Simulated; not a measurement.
The numbers below are computed, except where a source is named.
Er V, configuration [Kr] 4d10 4f10 5s2 5p5.75 5f0.25 (fractional occupations, a model configuration). Level of theory: Dirac Kohn-Sham, LDA (Slater exchange, Perdew-Zunger correlation), spin-unpolarised, spherical densities, point nucleus; open shells fill j = l - 1/2 first (a radial shooting solver on a logarithmic mesh with Libxc functionals).

Spin-orbit splittings of the eigenvalues, e(l+1/2) - e(l-1/2), with zeta = 2 splitting/(2l+1) and mean radii in bohr:

| shell | occ. | splitting (eV) | zeta (eV) | <r> j=l-1/2 | <r> j=l+1/2 |
|---|---|---|---|---|---|
| 2p | 6 | 915.8 | 610.5 | 0.07150 | 0.07877 |
| 3p | 6 | 192.2 | 128.1 | 0.2148 | 0.2285 |
| 3d | 10 | 42.03 | 16.81 | 0.2014 | 0.2056 |
| 4p | 6 | 43.75 | 29.17 | 0.5159 | 0.5472 |
| 4d | 10 | 8.006 | 3.203 | 0.5736 | 0.5845 |
| 4f | 10 | 1.235 | 0.3529 | 0.7209 | 0.7305 |
| 5p | 5.75 | 6.573 | 4.382 | 1.318 | 1.402 |
| 5d | 0 | 0.7266 | 0.2906 | 1.832 | 1.864 |
| 5f | 0.25 | 0.04514 | 0.01290 | 3.554 | 3.569 |

Timing: the calculation behind this took 0.26 s of wall time on one thread of Arm Neoverse N1. The host was shared, so the time is rough.
